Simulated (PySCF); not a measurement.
CH3BO, charge +1, doublet, at a GFN2-xTB geometry (a state made from the parent by changing its charge; the spin is typed, not shown lowest). Base run: HF/pcseg-1 (PySCF).

Input for PySCF:
```python
from pyscf import gto, scf

mol = gto.Mole()
mol.atom = '''
    B    -1.21961572   -0.11677720   -0.41183083
    H    -1.80459620   -0.74642387    0.41794862
    H    -1.50198454    0.91246040   -0.94860716
    H    -1.63352169   -0.78347058   -1.31279656
    O     1.23323874    0.14363075    0.44744548
    C     0.19537852    0.00871234    0.05384089
'''
mol.basis = 'pcseg-1'
mol.charge = 1
mol.spin = 1
mol.verbose = 4
mol.build()

mf = scf.UHF(mol)
mf.kernel()
mo_i, mo_e, stable_i, stable_e = mf.stability(internal=True, external=True, return_status=True, nroots=6, tol=1e-6)
print('internally stable:', stable_i, ' externally stable:', stable_e)
if not stable_i:
    umf = mf.copy()
    umf.scf_summary = {}
    umf.kernel(umf.make_rdm1(mo_i, mf.mo_occ))
mf.analyze()
```

The bond that is stretched is that between atoms 5 and 6. A test that says stable can miss a lower solution.

Each row names what was changed in the base input (with any setting that the change needs).

```json
[
 {"change": "base", "ΔE vs base (mEh)": "0.000", "<S^2>": "0.772", "E after following the instability (Eh)": "-", "<S^2> there": "-", "stability test says": "stable", "outcome": "converged"},
 {"change": "bond × 1.25", "ΔE vs base (mEh)": "-", "<S^2>": "-", "E after following the instability (Eh)": "-", "<S^2> there": "-", "stability test says": "-", "outcome": "not converged"},
 {"change": "bond × 1.5", "ΔE vs base (mEh)": "321.8", "<S^2>": "0.808", "E after following the instability (Eh)": "-138.49250", "<S^2> there": "1.76", "stability test says": "internal instability", "outcome": "converged"},
 {"change": "bond × 1.8", "ΔE vs base (mEh)": "-", "<S^2>": "-", "E after following the instability (Eh)": "-", "<S^2> there": "-", "stability test says": "-", "outcome": "not converged"},
 {"change": "bond × 2.2", "ΔE vs base (mEh)": "-", "<S^2>": "-", "E after following the instability (Eh)": "-", "<S^2> there": "-", "stability test says": "-", "outcome": "not converged"},
 {"change": "bond × 3.0", "ΔE vs base (mEh)": "416.2", "<S^2>": "0.802", "E after following the instability (Eh)": "-138.38034", "<S^2> there": "1.81", "stability test says": "internal instability", "outcome": "converged"}
]
```

On stretching, the SCF can end on different states; <S^2> shows the spin contamination of each.
